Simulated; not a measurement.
Species: PbI, charge 1, singlet. PbI+ (SMILES [I][Pb+]).
B3LYP-D3(BJ)/def2-TZVP minimum from the program:
```xyz
2

Pb     0.0000     0.0000    -1.0593
I      0.0000     0.0000     1.6389
```
Charge +1, spin multiplicity 1.

Total energies in def2-TZVPP, 10 correlated electrons, 18 frozen orbitals. Open shells are spin-unrestricted; no spin-orbit coupling. Correlated methods leave the cores frozen (noble-gas shells, and filled d and f shells in the p block). Past Kr the def2 sets carry scalar-relativistic core potentials. Spin-orbit terms, left out, reach several kcal/mol for Br and I, and more for heavier atoms. The T1 diagnostic of IPb+ ([I][Pb+], singlet) is 0.025 in the CCSD(T) run and 0.028 in the CCSDT(Q) run. The spin of IPb+ ([I][Pb+], singlet) was assumed, and the state is the lowest solution found for it.

```csv
method,program,energy (Eh),minus CCSDT(Q) (mEh)
HF,unnamed code,-488.32248,215.77
MP2,unnamed code,-488.50676,31.48
CCSD,unnamed code,-488.52625,12.00
CCSD(T),unnamed code,-488.53657,1.68
CCSDT(Q),unnamed code,-488.53825,0.00
```

Rough core times of the program's runs on a shared machine: CCSD(T) under 20 s, CCSDT(Q) 2 min.
